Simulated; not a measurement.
## Which isomer of C2H5FSi gives these data?

These gas-phase data were calculated for one isomer of C2H5FSi at PBE0-D3(BJ)/def2-SVP (harmonic, unscaled wavenumbers; equilibrium rotational constants with average atomic masses):

```
rotational constants            : 9.554, 4.28, 3.062 GHz
all wavenumbers above 1500 cm⁻¹ : 3293, 3180, 2256, 2248, 2244, 1719
```

Candidates:

(1) `C=C(F)[SiH3]`, a singlet
(2) `F/C=C/[SiH3]`, a singlet
(3) `F/C=C\[SiH3]`, a singlet

Q: Assign the data to one candidate and say why. Where the bands don't settle it, estimate the moments of inertia from typical bond lengths.

A: Candidate (1). The rotational constants decide: (2) would give 33.55, 2.298, 2.206 GHz; (3) would give 13.36, 3.462, 2.841 GHz.

The same quantities for all candidates:

```
     rotational constants (GHz)         wavenumbers above 1500 cm⁻¹  E above the lowest, PBE0-D3(BJ)/def2-SVP (kcal/mol)
(1)          9.554, 4.28, 3.062  3293, 3180, 2256, 2248, 2244, 1719                                                  3.8
(2)         33.55, 2.298, 2.206  3202, 3190, 2236, 2230, 2230, 1731                                                  0.0
(3)         13.36, 3.462, 2.841  3224, 3201, 2244, 2236, 2236, 1725                                                  0.1
```

Programs: an electronic-structure code.

Time and hardware: 6 timed runs behind this (inputs of 9 atoms) took 8.1 to 51 s of wall time each (median 30 s), on 2 threads of Arm Neoverse V2. Launch command: `dft run input.yaml --threads 2 --pin off --max-ram 5220MiB --events-out events.jsonl --progress --plain --runs-dir runs`. The hosts were shared, and the program was a development build.
